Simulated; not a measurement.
The numbers below are computed, except where a source is named.
The nobelium ion No+, 101 electrons, occupied as [Rn] 5f14 7s1. Level of theory: Dirac Kohn-Sham, BLYP, spin-unpolarised, spherical densities, point nucleus (a radial shooting solver on a logarithmic mesh with Libxc functionals).

Normalised radial functions P(r) = r R(r) (large component), r in bohr:

```
   r/bohr * 5d5/2, o 6p3/2, + 5f5/2 (the largest magnitude, 1.36, reaches the edge; | marks zero, & curves that meet)
0.0006781                             &
0.0007957                             &
0.0009263                             &
 0.001087                             &
 0.001276                             &
 0.001497                             &
 0.001757                             &
 0.002062                             &
 0.002419                             &
 0.002816                             &
 0.003305                             &
 0.003879                             &
 0.004552                             &
 0.005341                             &o
 0.006268                             &o
 0.007356                             &o
 0.008563                             &o
  0.01005                             & o
  0.01179                             & o
  0.01384                             +*o
  0.01624                             +* o
  0.01906                             +* o
  0.02236                             + *o
  0.02604                             +  &
  0.03055                             +  o*
  0.03585                             +  o *
  0.04208                             |+o    *
  0.04938                             |&      *
  0.05794                            o| +       *
    0.068                           o | +        *
  0.07916                         o   |   +      *
   0.0929                         o   |    +    *
    0.109                         o   |      &
   0.1279                          o  |  *    +
   0.1501                          *  o         +
   0.1762                    *        |  o       +
   0.2067               *             |    o     +
   0.2407             *               |     o   +
   0.2824                *            |    o +
   0.3315                       *     |o+
    0.389                         &   |   *
   0.4565                   + o       |             *
   0.5357              +     o        |                      *
   0.6286          +           o      |                          *
   0.7318        +                  o |                          *
   0.8588        +                    |    o                *
    1.008          +                  |           o   *
    1.183             +               |          *    o
    1.388                +            |     *           o
    1.629                   +         |  *             o
    1.911                      +      |*            o
    2.225                        +    *          o
    2.611                          +  *       o
    3.064                           + *    o
    3.596                            +* o
     4.22                            +*o
    4.952                             &
    5.811                             &
    6.765                             &
    7.939                             &
    9.316                             &
    10.93                             &
```

5d5/2: eigenvalue -146.01 eV, 2 radial nodes at r = 0.138, 0.368 bohr, <r> = 0.729 bohr, 90 % of the charge inside 1.06 bohr. 6p3/2: eigenvalue -28.965 eV, 4 radial nodes at r = 0.0547, 0.153, 0.345, 0.763 bohr, <r> = 1.65 bohr, 90 % of the charge inside 2.42 bohr. 5f5/2: eigenvalue -13.720 eV, 1 radial node at r = 0.354 bohr, <r> = 1.04 bohr, 90 % of the charge inside 1.67 bohr.

Timing: the run behind this took 0.24 s of wall time on one thread (processor not recorded).
